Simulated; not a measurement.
All-electron atom: Hs8+ in [Rn] 5f14. All-electron calculation, scalar-relativistic Kohn-Sham, exchange-only LDA, spin-polarised, spherical densities, point nucleus. Program: a radial shooting solver on a logarithmic mesh with Libxc functionals.

Normalised radial functions P(r) = r R(r), r in bohr:

| r | 5d | 6s |
|---|---|---|
| 0.0004661 | 0.0000 | 0.0897 |
| 0.0006267 | 0.0000 | 0.1050 |
| 0.0008358 | 0.0000 | 0.1213 |
| 0.001124 | 0.0001 | 0.1390 |
| 0.001511 | 0.0002 | 0.1565 |
| 0.002031 | 0.0004 | 0.1720 |
| 0.002709 | 0.0009 | 0.1821 |
| 0.003642 | 0.0019 | 0.1831 |
| 0.004897 | 0.0041 | 0.1686 |
| 0.006584 | 0.0087 | 0.1316 |
| 0.008781 | 0.0177 | 0.0684 |
| 0.01181 | 0.0362 | -0.0253 |
| 0.01587 | 0.0716 | -0.1365 |
| 0.02117 | 0.1331 | -0.2309 |
| 0.02846 | 0.2366 | -0.2600 |
| 0.03827 | 0.3840 | -0.1628 |
| 0.05145 | 0.5454 | 0.0670 |
| 0.06862 | 0.6286 | 0.3061 |
| 0.09226 | 0.4909 | 0.3362 |
| 0.124 | 0.0283 | 0.0025 |
| 0.1668 | -0.5940 | -0.4330 |
| 0.2224 | -0.8647 | -0.3920 |
| 0.2991 | -0.3496 | 0.2593 |
| 0.4021 | 0.7216 | 0.7044 |
| 0.5406 | 1.4424 | 0.1525 |
| 0.721 | 1.3012 | -0.8341 |
| 0.9694 | 0.6929 | -1.2271 |
| 1.303 | 0.2212 | -0.8395 |
| 1.738 | 0.0413 | -0.3244 |
| 2.337 | 0.0035 | -0.0626 |
| 3.142 | 0.0001 | -0.0052 |
| 4.224 | 0.0000 | -0.0001 |

5d: eigenvalue -321.68 eV, 2 radial nodes at r = 0.126, 0.332 bohr, <r> = 0.636 bohr, 90 % of the charge inside 0.919 bohr. 6s: eigenvalue -208.16 eV, 5 radial nodes at r = 0.0110, 0.0477, 0.124, 0.270, 0.565 bohr, <r> = 1.01 bohr, 90 % of the charge inside 1.41 bohr.

The calculation behind this took 0.4 s on one thread (processor not recorded).
